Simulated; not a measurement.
Species: the francium ion Fr36+. Configuration: [Kr] 4d10 4f5. Calculated with a radial shooting solver on a logarithmic mesh with Libxc functionals: Dirac Kohn-Sham, LB94 model potential, spin-unpolarised, spherical densities, finite nucleus; open shells fill j = l - 1/2 first; Fermi nuclear charge, rms radius 5.6951 fm.

Unscreened Slater integrals over Kohn-Sham orbitals (cm^-1). Large and small components are both included. Empty in this configuration: 4f7/2.

\begin{tabular}{lr}
integral & value \\ \hline
F0(4f5/2,4f5/2) & 586460 \\
F2(4f5/2,4f5/2) & 309950 \\
F4(4f5/2,4f5/2) & 202080 \\
F0(4f5/2,4d5/2) & 557420 \\
F2(4f5/2,4d5/2) & 276410 \\
F4(4f5/2,4d5/2) & 178950 \\
G1(4f5/2,4d5/2) & 284480 \\
G3(4f5/2,4d5/2) & 194900 \\
G5(4f5/2,4d5/2) & 142750 \\
F0(4f5/2,4d3/2) & 564770 \\
F2(4f5/2,4d3/2) & 281410 \\
G1(4f5/2,4d3/2) & 296800 \\
G3(4f5/2,4d3/2) & 202000 \\
F0(4f5/2,4p3/2) & 556930 \\
F2(4f5/2,4p3/2) & 278750 \\
G2(4f5/2,4p3/2) & 219400 \\
G4(4f5/2,4p3/2) & 160690 \\
F0(4f5/2,4f7/2) & 583250 \\
F2(4f5/2,4f7/2) & 308690 \\
F4(4f5/2,4f7/2) & 201350 \\
G2(4f5/2,4f7/2) & 305890 \\
G4(4f5/2,4f7/2) & 199610 \\
G6(4f5/2,4f7/2) & 146030 \\
F0(4d5/2,4d5/2) & 541240 \\
F2(4d5/2,4d5/2) & 276010 \\
F4(4d5/2,4d5/2) & 187320 \\
F0(4d5/2,4d3/2) & 547610 \\
F2(4d5/2,4d3/2) & 278480 \\
G2(4d5/2,4d3/2) & 276640 \\
G4(4d5/2,4d3/2) & 187790 \\
F0(4d5/2,4p3/2) & 540500 \\
F2(4d5/2,4p3/2) & 277090 \\
G1(4d5/2,4p3/2) & 343990 \\
G3(4d5/2,4p3/2) & 220050 \\
F0(4d5/2,4f7/2) & 554750 \\
F2(4d5/2,4f7/2) & 276430 \\
F4(4d5/2,4f7/2) & 179400 \\
G1(4d5/2,4f7/2) & 287200 \\
G3(4d5/2,4f7/2) & 196670 \\
G5(4d5/2,4f7/2) & 144040 \\
F0(4d3/2,4d3/2) & 554310 \\
F2(4d3/2,4d3/2) & 281510 \\
F0(4d3/2,4p3/2) & 546730 \\
F2(4d3/2,4p3/2) & 279110 \\
G1(4d3/2,4p3/2) & 341960 \\
G3(4d3/2,4p3/2) & 219450 \\
F0(4d3/2,4f7/2) & 561980 \\
F2(4d3/2,4f7/2) & 281290 \\
G3(4d3/2,4f7/2) & 201780 \\
G5(4d3/2,4f7/2) & 147360 \\
F0(4p3/2,4p3/2) & 541150 \\
F2(4p3/2,4p3/2) & 281910 \\
F0(4p3/2,4f7/2) & 554330 \\
F2(4p3/2,4f7/2) & 278870 \\
G2(4p3/2,4f7/2) & 221340 \\
G4(4p3/2,4f7/2) & 161990 \\
F0(4f7/2,4f7/2) & 580110 \\
F2(4f7/2,4f7/2) & 307520 \\
F4(4f7/2,4f7/2) & 200710 \\
F6(4f7/2,4f7/2) & 146850 \\
\end{tabular}

Cost: the calculation behind this needed 0.2 s (wall time) on one thread (processor not recorded).
